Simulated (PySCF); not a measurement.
**Fine-structure interval of Md⁸²⁺ by level of theory**

Md⁸²⁺ [Ar] 3d1 [3d3/2^1, M_J = 3/2] → Md⁸²⁺ [Ar] 3d1 [3d5/2^1, M_J = 5/2], as a difference of total energies. Computed with PySCF 2.14 in an even-tempered Gaussian basis (14 s from 35 bohr⁻², ratio 2.8; 13 p from 45 bohr⁻², ratio 2.8; 8 d from 45 bohr⁻², ratio 2.8; 3 f from 140 bohr⁻², ratio 3), with the two-component X2C-1e Hamiltonian. Correlated levels: [Ne] frozen; the 68 highest virtual spinors dropped. "Screened" scales the spin-orbit matrix elements by Boettger's factors to mimic the two-electron term; Breit and QED terms are absent.

```
                    method  fine-structure interval (cm⁻¹)
 GHF (screened spin-orbit)                         2654500
GMP2 (screened spin-orbit)                         2656000
     GHF (bare spin-orbit)                         2952200
```
